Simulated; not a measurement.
Yb III, 68 electrons, occupied as [Xe] 4f13.5 6s0.5 (fractional occupations, a model configuration).

Calculated with a radial shooting solver on a logarithmic mesh with Libxc functionals: scalar-relativistic Kohn-Sham, r2SCAN, spin-polarised, spherical densities, finite nucleus; open shells are filled with parallel spins first (spin-orbit coupling, left out, can overturn this in heavy ions); meta-GGA in the generalised Kohn-Sham scheme; Fermi nuclear charge, rms radius 5.3108 fm.

Energy parts (eV):
total: -382560.79
kinetic: 416826.63
electron-nucleus: -940382.61
Hartree: 148960.38
exchange-correlation: -7965.19

Orbitals (lengths in bohr, moments of r in powers of bohr; <r^-3> diverges for s and p1/2):
[
 {"orbital": "1s up", "occ.": "1", "eigenvalue (eV)": "-61331.77", "<r^2>": "0.0005301", "<r^-3>": "-"},
 {"orbital": "1s down", "occ.": "1", "eigenvalue (eV)": "-61331.76", "<r^2>": "0.0005301", "<r^-3>": "-"},
 {"orbital": "2s up", "occ.": "1", "eigenvalue (eV)": "-10431.30", "<r^2>": "0.008209", "<r^-3>": "-"},
 {"orbital": "2s down", "occ.": "1", "eigenvalue (eV)": "-10431.30", "<r^2>": "0.008209", "<r^-3>": "-"},
 {"orbital": "2p up", "occ.": "3", "eigenvalue (eV)": "-9192.998", "<r^2>": "0.006717", "<r^-3>": "15980"},
 {"orbital": "2p down", "occ.": "3", "eigenvalue (eV)": "-9192.992", "<r^2>": "0.006716", "<r^-3>": "15980"},
 {"orbital": "3s up", "occ.": "1", "eigenvalue (eV)": "-2375.546", "<r^2>": "0.05356", "<r^-3>": "-"},
 {"orbital": "3s down", "occ.": "1", "eigenvalue (eV)": "-2375.243", "<r^2>": "0.05356", "<r^-3>": "-"},
 {"orbital": "3p up", "occ.": "3", "eigenvalue (eV)": "-2000.410", "<r^2>": "0.05412", "<r^-3>": "3496"},
 {"orbital": "3p down", "occ.": "3", "eigenvalue (eV)": "-2000.106", "<r^2>": "0.05411", "<r^-3>": "3496"},
 {"orbital": "3d up", "occ.": "5", "eigenvalue (eV)": "-1543.092", "<r^2>": "0.04512", "<r^-3>": "457.6"},
 {"orbital": "3d down", "occ.": "5", "eigenvalue (eV)": "-1542.858", "<r^2>": "0.04511", "<r^-3>": "457.7"},
 {"orbital": "4s up", "occ.": "1", "eigenvalue (eV)": "-488.2024", "<r^2>": "0.2688", "<r^-3>": "-"},
 {"orbital": "4s down", "occ.": "1", "eigenvalue (eV)": "-487.5854", "<r^2>": "0.2688", "<r^-3>": "-"},
 {"orbital": "4p up", "occ.": "3", "eigenvalue (eV)": "-364.4838", "<r^2>": "0.3053", "<r^-3>": "787.6"},
 {"orbital": "4p down", "occ.": "3", "eigenvalue (eV)": "-363.8731", "<r^2>": "0.3053", "<r^-3>": "787.4"},
 {"orbital": "4d up", "occ.": "5", "eigenvalue (eV)": "-200.8459", "<r^2>": "0.3637", "<r^-3>": "87.21"},
 {"orbital": "4d down", "occ.": "5", "eigenvalue (eV)": "-200.2348", "<r^2>": "0.3638", "<r^-3>": "87.17"},
 {"orbital": "5s up", "occ.": "1", "eigenvalue (eV)": "-74.7520", "<r^2>": "1.621", "<r^-3>": "-"},
 {"orbital": "5s down", "occ.": "1", "eigenvalue (eV)": "-74.4802", "<r^2>": "1.627", "<r^-3>": "-"},
 {"orbital": "5p up", "occ.": "3", "eigenvalue (eV)": "-46.0784", "<r^2>": "2.277", "<r^-3>": "98.92"},
 {"orbital": "5p down", "occ.": "3", "eigenvalue (eV)": "-45.8737", "<r^2>": "2.270", "<r^-3>": "98.54"},
 {"orbital": "4f up", "occ.": "7", "eigenvalue (eV)": "-22.1964", "<r^2>": "0.7573", "<r^-3>": "12.67"},
 {"orbital": "4f down", "occ.": "6.5", "eigenvalue (eV)": "-21.6249", "<r^2>": "0.7601", "<r^-3>": "12.64"},
 {"orbital": "6s up", "occ.": "0.5", "eigenvalue (eV)": "-16.3556", "<r^2>": "11.60", "<r^-3>": "-"},
 {"orbital": "6s down", "occ.": "0", "eigenvalue (eV)": "-14.9382", "<r^2>": "11.87", "<r^-3>": "-"}
]

The highest occupied level is 6s up at -16.356 eV. The electron density at the nucleus is 1.085e+06 e/bohr^3 (large components only).

Run time: the calculation behind this took 0.39 s (wall time) on one thread (processor not recorded).
